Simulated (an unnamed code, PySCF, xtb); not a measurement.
Energy difference R1 + R2 → P1, each structure at its B3LYP-D3(BJ)/def2-TZVP stationary point, reached from a drawn start (curvature not checked).
R1: H2O (SMILES O), charge 0, multiplicity 1.
P1, H8O2Sn2 (SMILES O.[SnH3][O][SnH3]) (charge 0, multiplicity 1):
```xyz
12

O      0.2147     0.1768    -0.1500
Sn    -1.5617    -0.2267     0.6568
H     -1.5293    -1.8343     1.2193
H     -2.7164     0.0816    -0.5580
H     -1.7069     0.8895     1.9582
Sn     1.7500     1.1803     0.5894
H      1.2583     2.8112     0.7641
H      2.9789     0.9840    -0.5782
H      2.1520     0.4812     2.1004
O     -0.3476    -1.8730    -1.8597
H      0.1173    -1.1345    -1.4202
H     -0.6092    -1.5364    -2.7221
```
R2, H6OSn2 (SMILES [SnH3][O][SnH3]) (charge 0, multiplicity 1, Z-matrix in Å and degrees):
```
O
Sn 1 1.9684
Sn 1 1.9685 2 132.17
H 2 1.7072 1 104.59 3 180.00
H 3 1.7103 1 106.34 2 -120.13
H 3 1.7103 5 112.18 1 115.86
H 2 1.7152 4 112.41 1 117.00
H 2 1.7152 4 112.41 7 126.00
H 3 1.7173 5 111.72 6 126.34
```

| level | reaction energy (kJ/mol) |
|---|---|
| GFN1-xTB | -28.5 |
| GFN2-xTB | -30.4 |
| HF/def2-SVPD | -19.6 |
| PBE/def2-TZVPPD | -26.6 |
| PBE-D3(BJ)/def2-TZVPPD | -32.4 |
| PBE-D4/def2-TZVPPD | -32.3 |
| BLYP/def2-TZVPPD | -19.2 |
| BLYP-D3(BJ)/def2-TZVPPD | -31.4 |
| BLYP-D4/def2-TZVPPD | -30.7 |
| revPBE/def2-TZVPPD | -15.2 |
| revPBE-D3(BJ)/def2-TZVPPD | -27.9 |
| r2SCAN/def2-TZVPPD | -30.6 |
| r2SCAN-D3(BJ)/def2-TZVPPD | -32.7 |
| r2SCAN-D4/def2-TZVPPD | -32.3 |
| B97M-V/def2-TZVPPD | -28.9 |
| B3LYP/def2-TZVPPD | -21.9 |
| B3LYP-D3(BJ)/def2-TZVPPD | -32.0 |
| B3LYP-D4/def2-TZVPPD | -30.9 |
| PBE0-D4/def2-TZVPPD | -30.8 |
| BHLYP/def2-TZVPPD | -23.8 |
| BHLYP-D3(BJ)/def2-TZVPPD | -31.9 |
| BHLYP-D4/def2-TZVPPD | -31.1 |
| M06-2X/def2-TZVPPD | -33.3 |
| CAM-B3LYP/def2-TZVPPD | -26.9 |
| CAM-B3LYP-D3(BJ)/def2-TZVPPD | -32.6 |
| CAM-B3LYP-D4/def2-TZVPPD | -32.3 |
| wB97X-V/def2-TZVPPD | -29.9 |
| B2PLYP-D3(BJ)/def2-TZVPPD | -30.5 |
| B2PLYP-D4/def2-TZVPPD | -29.6 |
| MP2/def2-SVPD | -39.1 |
| MP2/def2-TZVPPD | -30.2 |
| MP2/def2-QZVPPD | -29.5 |
| MP2/CBS(def2-TZVPPD, def2-QZVPPD) | -29.4 |
| SCS-MP2/def2-SVPD | -35.5 |
| SCS-MP2/def2-TZVPPD | -26.4 |
| SCS-MP2/def2-QZVPPD | -25.5 |
| CCSD/def2-SVPD | -36.8 |
| CCSD(T)/def2-SVPD | -39.9 |
| CCSD(T)/def2-TZVPPD | -30.4 |
| MP2/CBS(def2-TZVPPD, def2-QZVPPD) + ΔCCSD(T)/def2-TZVPPD | -29.5 |

P less R. No zero-point or thermal terms; no spin–orbit coupling. One arrangement of each flexible species, with no search for the lowest. No counterpoise correction.

Frozen-core correlation throughout. In cc and def2 sets filled d and f shells under p-block atoms count as core. CBS: X⁻³ extrapolation of the correlation energy, Hartree–Fock from the larger set.

Run with the unnamed code (Gaussian orbitals); PySCF for M06-2X and the D3/D4 terms; xtb for the GFN methods. Each number belongs to the level named beside it. Elements past Kr take the def2 small-core potentials, without spin–orbit coupling.

The unnamed code is an electronic-structure program.
